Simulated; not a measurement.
The scandium ion Sc3+, configuration [Ne] 3s2 3p5 4p1 (not the ground configuration). Method: non-relativistic Kohn-Sham, PBE, spin-polarised, spherical densities, point nucleus; open shells are filled with parallel spins first; computed with a radial shooting solver on a logarithmic mesh with Libxc functionals.

Unscreened Slater integrals over Kohn-Sham orbitals (cm^-1). They are taken over the spin-up orbitals.

| integral | value |
|---|---|
| F0(4p,4p) | 67439 |
| F2(4p,4p) | 36217 |
| F0(4p,3p) | 85947 |
| F2(4p,3p) | 21377 |
| G0(4p,3p) | 5650.3 |
| G2(4p,3p) | 6805.5 |
| F0(4p,3s) | 86463 |
| G1(4p,3s) | 6802.5 |
| F0(4p,2p) | 95224 |
| F2(4p,2p) | 7846.6 |
| G0(4p,2p) | 2894.9 |
| G2(4p,2p) | 3118.7 |
| F0(3p,3p) | 180570 |
| F2(3p,3p) | 91573 |
| F0(3p,3s) | 184990 |
| G1(3p,3s) | 123630 |
| F0(3p,2p) | 244020 |
| F2(3p,2p) | 48267 |
| G0(3p,2p) | 19213 |
| G2(3p,2p) | 19876 |
| F0(3s,3s) | 189850 |
| F0(3s,2p) | 251510 |
| G1(3s,2p) | 20895 |
| F0(2p,2p) | 651240 |
| F2(2p,2p) | 305220 |

Derived for the open shells (J is the average intra-shell exchange parameter used in DFT+U). 3p: J = F2/5 = 18310 cm^-1. 4p: J = F2/5 = 7243 cm^-1.

Run time: the run behind this needed 0.12 s of wall time on one thread (processor not recorded).
